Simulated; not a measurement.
Stepwise reaction of `[CH3][Ti]([OH])([OH])[OH]` with hydrogen chloride, as a gas-phase model of exchange steps in deposition or etching. ΔE in kJ/mol; ΔG adds harmonic PBE0-D4 terms to CCSD(T)/CBS, at 1 bar.

Computed with an electronic-structure code on PBE0-D4/def2-TZVP structures; ΔE is electronic, products minus reactants. CCSD(T)/CBS adds triple-zeta CCSD(T) − MP2 to the extrapolated MP2 energy (def2 sets, frozen cores). This one scheme is used for every species. DFT in def2-TZVPP. B3LYP here is the variant with VWN-RPA as its local correlation; programs differ in this. For Ti outer-core shells are correlated without core-valence functions, which leaves a few kJ/mol of doubt a bond. Scalar relativity is left out up to krypton. Each species was taken in one conformer, which may not be the lowest.

| step | reaction | PBE-D4 | B3LYP-D4 | ωB97M-V | CCSD(T)/CBS | ΔG(600 K) |
| --- | --- | --- | --- | --- | --- | --- |
| 1 | `[CH3][Ti]([OH])([OH])[OH]` + HCl → `[CH3][Ti]([OH])([OH])[Cl]` + H₂O | -38.9 | -38.0 | -36.7 | -40.8 | -26.8 |
| 2 | `[CH3][Ti]([OH])([OH])[Cl]` + HCl → `[CH3][Ti]([OH])([Cl])[Cl]` + H₂O | -27.7 | -26.8 | -25.1 | -30.8 | -25.0 |

Q: Give the row of step 3, `[CH3][Ti]([OH])([Cl])[Cl]` + HCl → `[CH3][Ti]([Cl])([Cl])[Cl]` + H₂O. (An estimate is asked.)

A: Computed: 
```csv
step,reaction,PBE-D4,B3LYP-D4,ωB97M-V,CCSD(T)/CBS,ΔG(600 K)
3,`[CH3][Ti]([OH])([Cl])[Cl]` + HCl → `[CH3][Ti]([Cl])([Cl])[Cl]` + H₂O,-21.8,-19.8,-17.0,-24.9,-6.0
```

Q: By hand: ΔE of the 3 steps together at CCSD(T)/CBS.

A: (-40.8) + (-30.8) + (-24.9) = -96.5 kJ/mol, or -32.2 kJ/mol a step.

In ΔE each step is higher than the one before. All are downhill at CCSD(T)/CBS. ΔG lies between -26.8 and -6.0 kJ/mol a step. PBE-D4 differs from CCSD(T)/CBS by 1.9 to 3.1 kJ/mol a step. Isolated molecules leave out the surface, adducts and barriers. Largest T1 diagnostic: 0.023.

Wall-clock times of runs on species here (2 to 11 atoms): PBE-D4/def2-TZVPP single point (6 runs), 0.25 to 3.1 s each; B3LYP-D4/def2-TZVPP single point (6 runs), 0.25 to 6.5 s each; PBE0-D4/def2-TZVP relaxation (6 runs), 0.65 to 65 s each; CCSD(T)/def2-TZVPP single point (6 runs), 0.25 s to 6.5 min each. They ran on 2 to 4 threads of various AMD EPYC, Arm Neoverse and Intel Xeon processors (where recorded). Some hosts were shared, so the times are rough. The program was a development build.
